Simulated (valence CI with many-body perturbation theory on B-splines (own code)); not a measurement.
Values are calculated unless marked as measured or tabulated.
**A CI+MBPT run for Md LXXXI**

The program does CI of the valence electrons with many-body perturbation theory for a frozen closed Dirac-Fock core.

Command, and the settings that its task file holds:

```sh
python run_cv.py task.json out
```

```
atom Md  Z=101  mass_number=258  rms_radius_fm=5.8921
core [Ar]
valence 3d4
avg = 1
basis = S
breit = 1
cap = 10000
capref = 1200
cscale = 1
de = 0.0
dress = 0
eps = 2e-08
extrap = 1
h = 0.27
hh = 1
l2 = 3
lcore = 6
maxit = 60
n2 = 5
natural = 1
nlev = 20
nno = [3, 3, 3, 3, 1]
nroot = 26
nsp = [3, 3, 2, 2, 0]
pt2 = 1
qed = 1
rpa = 1
s1 = 1
s2 = 1
s3 = 1
screen = 1
tol = 2e-05
whole = 1
```

Question: What became of the run, and why?

Answer: It gave no result: the electrons of core and valence do not add up to the charge. The program said: "core and valence hold 22 electrons, the ion has 21".
